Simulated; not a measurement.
Reactions of `CCC#CCCCCC`.

Gas-phase electronic energies from the program, PBE0-D4/def2-TZVP geometries. CCSD(T)/CBS is the MP2 limit (def2-TZVPP, def2-QZVPP) plus CCSD(T) − MP2 in def2-TZVPP, frozen cores. This one scheme is used for every species, atoms too. Functionals use def2-TZVPP. No spin–orbit coupling; open shells (•) take unrestricted orbitals. Spin–orbit coupling would lower the free atoms: a little for C. def2 core potentials past Kr. Bonds to Sn are less sure, by a few kJ/mol each and by 10 to 20 or more in all where they break to atoms, as the def2 sets lack core-valence functions. Each species was taken in one conformer, which may not be the lowest.

```csv
reaction,PBE0-D4 (kJ/mol)
`CCC#CCCCCC` + CH₃NH₂ → `CCCCNC` + `CC#CCC`,19
`CCC#CCCCCC` + `CCCCCS` → `CCCCCSCCCCC` + `C#CCC`,28
`CCC#CCCCCC` + `BC` → `CBC#CCC` + `CCCCC`,-85
`CCC#CCCCCC` + H₂ → `CC#CCC` + `CCCC`,-62
`CCC#CCCCCC` → 9 C• + 16 H•,10454
`CCC#CCCCCC` + H₂ → `CCC#CCC` + `CCC`,-60
`CCC#CCCCCC` + H₂ → `C#CCC` + `CCCCC`,-33
`CCC#CCCCCC` + HCl → `CCCCCCl` + `C#CCC`,40
`CCC#CCCCCC` + `[SnH4]` → `CC[CH2][SnH3]` + `CCC#CCC`,-11
`CCC#CCCCCC` + CH₄ → `CCC#CCC` + `CCCC`,10
```

(1) Give the CCSD(T)/CBS values in the same order. (An estimate is asked.)

Largest T1 diagnostic: 0.013, for `[SnH4]`.

Answers

(1) The calculation gave: 24, 21, -81, -57, 10348, -56, -37, 35, -18, 11 kJ/mol.

Wall times of runs on species here: PBE0-D4/def2-TZVP vibrational analysis (11 runs), 0.15 s to 3.6 min each. They ran on 2 to 4 threads of various AMD EPYC, Arm Neoverse and Intel Xeon processors (where recorded), plus one NVIDIA H100 GPU for one of the runs. Some shared hosts and GPUs; development build.
